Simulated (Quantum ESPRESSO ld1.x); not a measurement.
Question: U3+, 89 electrons, occupied as [Rn] 5f2 7f1 (not the ground configuration). Method: scalar-relativistic Kohn-Sham, PW91, spin-unpolarised, spherical densities, point nucleus; computed with ld1.x of Quantum ESPRESSO 7.5. Some entries of the table are withheld. Estimate them.

orbital  occ.  eigenvalue (eV)  <r> (bohr)  <r^2> (bohr^2)
1s          2      -116153.586         (1)       0.0002612
2s          2              (2)     0.05726        0.003904
2p          6       -18059.318     0.05340        0.003496
3s          2        -5516.552      0.1478         0.02501
3p          6        -4493.766      0.1521         0.02685
3d         10        -3609.663      0.1383         0.02236
4s          2        -1431.669      0.3201          0.1155
4p          6              (3)      0.3449          0.1350
4d         10         -762.734      0.3580          0.1474
4f         14              (4)      0.3545          0.1472
5s          2         -344.927      0.6664          0.4961
5p          6         -241.669      0.7502          0.6313
5d         10         -133.120      0.8797          0.8779
6s          2          -80.180       1.442           2.316
6p          6          -54.130       1.730           3.342
5f          2          -35.705       1.328           2.100
7f          1           -7.742       7.995           71.77

Answer: 
(1) 1s <r> (bohr): 0.01363
(2) 2s eigenvalue (eV): -21745.971
(3) 4p eigenvalue (eV): -1097.751
(4) 4f eigenvalue (eV): -407.655

The run behind this took 1.2 s of wall time on one thread (processor not recorded).
